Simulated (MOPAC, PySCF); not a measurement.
[Zr(CH3)4], neutral singlet in the gas phase. 

Z-matrix (Å, degrees):
```
Zr
C 1 2.2213
H 2 1.1136 1 111.32
H 2 1.1137 3 107.59 1 -122.16
H 2 1.1139 3 107.59 4 -115.66
C 1 2.2213 2 109.48 3 118.65
H 6 1.1136 1 111.32 2 118.66
H 6 1.1137 7 107.59 1 -122.17
H 6 1.1139 7 107.59 8 -115.66
C 1 2.2214 2 109.47 3 -121.35
H 10 1.1136 1 111.27 2 -120.54
H 10 1.1136 11 107.58 1 122.17
H 10 1.1137 11 107.58 12 115.65
C 1 2.2214 2 109.47 3 -1.35
H 14 1.1139 1 111.27 2 -0.54
H 14 1.1140 15 107.59 1 -122.18
H 14 1.1140 15 107.59 16 -115.66
```
Charge 0, multiplicity 1.

All levels are single points at this geometry (PBE-D3(BJ)/def2-SVP); Pople sets use spherical d functions. Orbital energies aren't observables, and empty levels follow the basis.

```csv
level,HOMO (eV),LUMO (eV),gap (eV),dipole (D),"vertical IE, Delta-SCF (eV)"
B3LYP-D3(BJ)/def2-TZVP in PySCF,-7.18,-1.02,6.17,0.00,–
PBE-D3(BJ)/def2-TZVP in PySCF,-6.10,-1.77,4.33,0.00,–
TPSSh-D3(BJ)/def2-TZVP in PySCF,-6.71,-1.23,5.48,0.00,–
B3LYP/6-311+G** (LANL2DZ on Zr) in PySCF,-7.27,-1.24,6.03,0.00,–
B3LYP/6-31G* (LANL2DZ on Zr) in PySCF,-6.99,-0.91,6.07,0.00,9.02
B3LYP/LANL2DZ in PySCF,-7.05,-0.87,6.18,0.00,–
BP86/6-31G* (LANL2DZ on Zr) in PySCF,-5.98,-1.75,4.23,0.00,–
M06-2X/6-31G* (LANL2DZ on Zr) in PySCF,-8.49,0.17,8.66,0.00,–
PBE/6-31G* (LANL2DZ on Zr) in PySCF,-5.88,-1.62,4.26,0.00,–
SVWN5/6-31G* (LANL2DZ on Zr) in PySCF,-5.93,-1.77,4.15,0.00,–
HF/6-31G* (LANL2DZ on Zr) in PySCF,-10.52,1.98,12.50,0.00,8.46
PM6 in MOPAC,-8.08,0.69,8.77,0.00,–
PM7 in MOPAC,-8.03,3.01,11.04,0.00,–
```
